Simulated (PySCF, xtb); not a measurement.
C4H6ClF, SMILES [C@@]1(C[C@H]1Cl)(C)F.

GFN2-xTB run with xtb at its own geometry gives an orbital gap of 6.73 eV and a dipole moment of 3.47 D.

Geometry: B3LYP-D3(BJ)/def2-SVP. The structure was generated by enumeration; whether it is a known compound was not checked.

Question: What does PBE/def2-TZVP in PySCF give? (An estimate is asked for; the answer gives what the named calculation found.)

Answer: gap 5.80 eV (levels -6.41 and -0.61 eV), dipole 2.81 D.
